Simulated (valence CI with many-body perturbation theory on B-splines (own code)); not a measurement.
Hyperfine factors and g values of Fl CII

Computed by valence CI with perturbative core correlation (CI+MBPT): three valence electrons over a frozen Dirac-Fock core [Ne], radial functions for each j: 11 s, 11 p, 10 d, 8 f, 5 g, 2 h, with the one-electron correlation potential Σ1 (screened to all orders), the two-electron term Σ2, the three-electron term Σ3, Breit, model QED; selected single and double excitations, second order for the rest, scaled by the run's own slope (own B-spline code, finite nucleus).

No measured spectrum was set against this ion. As an estimate, large intervals hold to a few tenths of a per cent, small ones and those within an open d or f shell to about a per cent. The start configuration was taken from a lighter ion of the sequence.

A/g_I is the dipole constant over the nuclear g factor μ/I (μ in nuclear magnetons, uniformly magnetised nucleus), B/Q the quadrupole constant per barn. Both hold the static response of the core; the bare values leave it out. Large factors of s and p1/2 electrons are usually good to 5 to 10 %; those of open d and f shells near neutrality can be off by tens of per cent, and small factors of p3/2, d and f electrons come from cancelling terms and can be off by a factor of two or in sign, in half-filled shells by more. B is blank for J = 1/2, where it vanishes, and for nearly pure S terms. Energies count from the lowest level.

Levels are named by their leading jj configuration (3d3/2^4 stands for four electrons in 3d with j = 3/2), which in mixed levels can hold well under half, so a name can repeat and another be missing. Letters in brackets count levels of one name in rising energy.

```csv
Level,E (Ry),g,A/g_I (MHz),A/g_I bare,B/Q (MHz/b),B/Q bare
(3s^2 3p1/2) J=1/2,0.00,0.610,3.55e+07,3.50e+07,,
(3s 3p1/2^2) J=1/2,24.24,1.971,7.84e+07,7.70e+07,,
(3s^2 3p3/2) J=3/2,246.71,1.297,1050000,1030000,2420000,2400000
(3s 3p1/2 3p3/2) J=3/2 [a],266.51,1.562,1.27e+07,1.25e+07,2010000,1990000
(3s 3p1/2 3p3/2) J=5/2,268.91,1.293,2.34e+07,2.30e+07,2270000,2250000
(3s 3p1/2 3p3/2) J=3/2 [b],270.86,0.965,4610000,4560000,787000,783000
(3s 3p1/2 3p3/2) J=1/2,272.80,1.299,-3.63e+07,-3.57e+07,,
(3s^2 3d3/2) J=3/2,277.47,0.825,240000,275000,693000,695000
(3s 3p1/2 3d3/2) J=3/2 [a],292.94,0.593,-4650000,-4530000,591000,595000
(3s 3p1/2 3d3/2) J=5/2,295.66,0.975,2.31e+07,2.28e+07,376000,386000
(3p1/2^2 3p3/2) J=3/2,295.66,1.149,5810000,5730000,1650000,1630000
(3s 3p1/2 3d3/2) J=1/2,299.72,0.413,-3.71e+07,-3.64e+07,,
(3s 3p1/2 3d3/2) J=3/2 [b],301.57,1.229,1.58e+07,1.56e+07,766000,763000
(3s^2 3d5/2) J=5/2,319.22,1.167,261000,270000,437000,437000
(3p1/2^2 3d3/2) J=3/2,322.27,0.761,569000,584000,449000,458000
(3s 3p1/2 3d5/2) J=5/2 [a],339.44,1.332,6370000,6270000,409000,409000
(3s 3p1/2 3d5/2) J=7/2,341.52,1.201,1.64e+07,1.62e+07,292000,293000
(3s 3p1/2 3d5/2) J=5/2 [b],342.96,1.011,543000,566000,368000,368000
(3s 3p1/2 3d5/2) J=3/2,343.25,1.112,-2.24e+07,-2.20e+07,228000,228000
(3p1/2^2 3d5/2) J=5/2,368.31,1.168,176000,204000,376000,376000
(3s 3p3/2^2) J=5/2,514.71,1.424,1.66e+07,1.63e+07,159000,157000
(3s 3p3/2^2) J=1/2,519.61,1.936,7.87e+07,7.73e+07,,
(3s 3p3/2^2) J=3/2,520.47,1.168,-1.45e+07,-1.42e+07,-131000,-130000
(3s 3p3/2 3d3/2) J=5/2 [a],539.64,1.181,1.22e+07,1.20e+07,113000,112000
(3p1/2 3p3/2^2) J=3/2,540.97,1.411,1760000,1740000,-156000,-157000
(3s 3p3/2 3d3/2) J=1/2 [a],542.69,1.911,5.53e+07,5.44e+07,,
(3s 3p3/2 3d3/2) J=3/2 [a],542.93,1.210,-137000,-121000,152000,145000
(3p1/2 3p3/2^2) J=1/2,543.46,0.797,9000000,8890000,,
(3s 3p3/2 3d3/2) J=7/2,543.64,1.170,1.19e+07,1.17e+07,2860000,2850000
(3s 3p3/2 3d3/2) J=5/2 [b],544.14,1.104,2370000,2350000,1490000,1480000
(3s 3p3/2 3d3/2) J=3/2 [b],547.80,1.000,4360000,4310000,-1170000,-1160000
(3s 3p3/2 3d3/2) J=5/2 [c],549.01,0.990,-603000,-570000,945000,946000
(3s 3p3/2 3d3/2) J=1/2 [b],550.25,0.604,2.48e+07,2.44e+07,,
(3p1/2 3p3/2 3d3/2) J=5/2 [a],564.90,0.936,8180000,8060000,-175000,-171000
(3p1/2 3p3/2 3d3/2) J=3/2 [a],566.12,0.848,5000000,4940000,-1340000,-1330000
(3p1/2 3p3/2 3d3/2) J=1/2 [a],566.60,0.155,1.77e+07,1.74e+07,,
(3p1/2 3p3/2 3d3/2) J=7/2,567.15,0.976,5740000,5670000,2820000,2810000
(3p1/2 3p3/2 3d3/2) J=3/2 [b],569.98,0.859,-8450000,-8280000,151000,147000
(3p1/2 3p3/2 3d3/2) J=5/2 [b],570.26,1.073,773000,777000,1860000,1850000
(3p1/2 3p3/2 3d3/2) J=1/2 [b],570.84,1.701,2.39e+07,2.35e+07,,
```

Run time: the run behind this took 77 s on one thread of Arm Neoverse V1. The host was shared with other jobs.
